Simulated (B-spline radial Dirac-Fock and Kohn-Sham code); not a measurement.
# Form factor and incoherent scattering function of Ds⁹⁸⁺

System: darmstadtium as Ds⁹⁸⁺ in the configuration 1s2 2s2 2p6 3s2 (predicted ground configuration).

Calculated with a radial finite-basis atomic code, using configuration-average Dirac-Fock orbitals. f₀ is the Fourier transform of the spherical electron density, S the Waller-Hartree incoherent function, and s = sin θ/λ.

```csv
s (Å⁻¹),f₀,S
0,12.000,0.000
0.09,11.998,0.004
0.11,11.996,0.006
0.14,11.994,0.010
0.16,11.992,0.013
0.2,11.988,0.020
0.24,11.982,0.029
0.29,11.974,0.042
0.35,11.962,0.061
0.42,11.946,0.087
0.51,11.920,0.128
0.61,11.886,0.182
0.74,11.834,0.265
0.89,11.761,0.377
1.08,11.652,0.543
1.3,11.503,0.762
1.57,11.290,1.061
1.9,10.992,1.455
2.29,10.596,1.936
2.77,10.067,2.516
3.34,9.412,3.153
4.03,8.625,3.840
4.87,7.733,4.585
```

f₀ starts at the number of electrons, 12. The sum of ⟨r²⟩ over the electrons is 0.04184 bohr².
